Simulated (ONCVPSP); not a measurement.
## Pseudopotential generation for germanium (Ge): ONCV, PBE, scalar-relativistic.

```json
{
  "Element": "Ge (Z = 32)",
  "Generator": "ONCVPSP 4.0.1",
  "Type": "optimised norm-conserving Vanderbilt (ONCV)",
  "Functional": "PBE",
  "Relativity": "scalar-relativistic",
  "Frozen core": "[Ne]",
  "Valence charge": "22",
  "Reference configuration": "3s2 3p6 3d10 4s2 4p2",
  "Partial waves": "3s+4s: rc 0.90 bohr, ncon 3, nbas 6, qcut 15 1/bohr, 2 projectors; 3p+4p: rc 1.25 bohr, ncon 4, nbas 7, qcut 11.6 1/bohr, 3 projectors, debl 2.8 Ha; 3d: rc 0.65 bohr, ncon 3, nbas 7, qcut 14.8 1/bohr, 1 projector",
  "Local potential": "polynomial inside 0.60 bohr (lpopt 5, dvloc0 0 Ha)",
  "Core correction": "none"
}
```

Question: Does the generator finish with these settings?

Answer: Yes, a potential is produced and its reference levels are reproduced.

Question: What does a ghost test show?

Answer: No bound ghost flagged; GHOST(+) flags only above 600 eV.

Question: Tests: 3s2 3p6 3d10 4s2 4p1; 3s2 3p6 3d10 4s2 4p0; 3s2 3p6 3d10 4s1 4p0; 3s2 3p6 3d10 4s1 4p2. Which has the largest error in its energy relative to the reference configuration, and how large is it?

Answer: 3s2 3p6 3d10 4s1 4p0, with -5.8 meV (all-electron minus pseudo) on +57.68 eV.

Cost: the ONCVPSP run behind this took 5.7 s (wall time) on one thread (processor not recorded).
